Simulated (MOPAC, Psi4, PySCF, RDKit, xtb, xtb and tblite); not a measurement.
Two geometries of SMILES B/C=C\Cl (C2H4BCl), relaxed at GFN2-xTB with one dihedral held; other torsions can differ between them too.

Structure A

```
8

B     -1.3201    -0.1586     0.1126
C      0.1798    -0.5161     0.1126
C      0.7464    -1.6284     0.5934
Cl    -0.1047    -2.9145     1.3259
H     -1.6628     0.8592    -0.3479
H     -2.1089    -0.8909     0.5652
H      0.8898     0.1838    -0.3150
H      1.8125    -1.8155     0.5604
```

Structure B

```
8

B     -1.3113    -0.1561     0.1263
C      0.1964    -0.5120     0.1369
C      1.0853    -0.3014     1.0939
Cl     0.6520     0.4648     2.5822
H     -1.6635     0.8825    -0.2775
H     -2.0972    -0.9470     0.4769
H      0.5689    -1.0048    -0.7565
H      2.1286    -0.5731     1.0528
```

### Question
Which is lower in energy at the level Psi4 with DF-MP2 (frozen core)/cc-pVTZ // GFN2-xTB, and by how much?

### Answer
A is lower, by 22.53 kJ/mol (dihedral H5–B1–C2–C3: 180° in A, 90° in B).

E(B) − E(A) in kJ/mol at the other levels, on the same two geometries: GFN2-xTB (xtb and tblite) 8.39; B3LYP/def2-TZVP // GFN2-xTB (Psi4) 21.37; B3LYP-D3(BJ)/def2-TZVP // GFN2-xTB (Psi4) 21.65; PBE/def2-TZVP // GFN2-xTB (Psi4) 23.83; PBE-D3(BJ)/def2-TZVP // GFN2-xTB (Psi4) 23.95; HF/cc-pVTZ // GFN2-xTB (Psi4) 15.58; UFF // GFN2-xTB (RDKit) 39.22; AM1, restricted, heats of formation // GFN2-xTB (MOPAC) -3.42; PM3, restricted, heats of formation // GFN2-xTB (MOPAC) -3.07; GFN1-xTB // GFN2-xTB (xtb) 15.49; restricted B3LYP/6-31G*, spherical d // GFN2-xTB (PySCF) 23.37; restricted MP2 (frozen core)/3-21G // GFN2-xTB (PySCF) 15.62; restricted MP2 (frozen core)/6-31G*, spherical d // GFN2-xTB (PySCF) 22.22; restricted B3LYP/LANL2DZ, with its core potentials past Ne // GFN2-xTB (PySCF) 21.61.
